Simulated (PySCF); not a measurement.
Two-component Hartree-Fock for Cf⁷³⁺ (californium, charge +73)

Start: [Ar] 3d7; 3d3/2 filled at m_j = -3/2, -1/2, +1/2, +3/2; 3d5/2 filled at m_j = +1/2, +3/2, +5/2. Calculated with PySCF 2.14 in an even-tempered Gaussian basis (15 s from 28 bohr⁻², ratio 2.8; 13 p from 36 bohr⁻², ratio 2.8; 8 d from 36 bohr⁻², ratio 2.8; 3 f from 120 bohr⁻², ratio 3): generalised Hartree-Fock with the X2C-1e Hamiltonian and a Gaussian nucleus; one run each with spin-orbit coupling (SO) switched off, then screened by Boettger's factors.

| spinor shell | electrons | ε, spin-free (eV) | ε, screened SO (eV) | weight of nominal j (screened SO) | rms radius, screened SO (bohr) |
| --- | --- | --- | --- | --- | --- |
| 1s1/2 | 2 | -141401.3 | -141279.0 | 1.000 | 0.0138 |
| 2s1/2 | 2 | -31618.6 | -31576.8 | 1.000 | 0.0559 |
| 2p1/2 | 2 | -26751.8 | -30721.6 | 1.000 | 0.0465 |
| 2p3/2 | 4 | -26751.8 | -25402.7 | 1.000 | 0.0567 |
| 3s1/2 | 2 | -11789.0 | -11776.3 | 1.000 | 0.140 |
| 3p1/2 | 2 | -10406.7 | -11423.1 | 1.000 | 0.132 |
| 3d3/2 | 4 | -9412.8 | -9565.4 | 0.999 | 0.128 |
| 3d5/2 | 3 | -9412.8 | -9299.7 | 0.999 | 0.133 |

Task: Where does 3p3/2 lie, and what is the 3p spin-orbit splitting (screened SO)?

Result: At -10048.4 eV, 1374.6 eV above 3p1/2.

```
   quantity     spin-free   screened SO
E (hartree)  -27270.51739  -27408.37320
        M_J           9/2           9/2
       ⟨J²⟩        24.750        24.750
       ⟨L²⟩        12.000        16.815
       ⟨S²⟩         3.750         2.531
```

Each row is a mean over spinors that exchange with the open shell spreads, by up to 55.942 eV (3p3/2).

Breit and QED terms are absent; they matter most for the inner s and p1/2 levels.

Densities and radii are taken from the X2C orbitals without a picture-change correction, which distorts them close to the nucleus.

Without spin-orbit coupling the j labels of p, d and f shells carry no meaning; the spin-free column gives the mean over the occupied spinors of each nl shell.

Of two timed runs behind this, the shorter took 9.2 s of wall time and the longer 18 s, on one thread of Arm Neoverse N1. The hosts were shared with other jobs, which can slow a run. Work shared with other runs, such as the integrals, isn't counted.
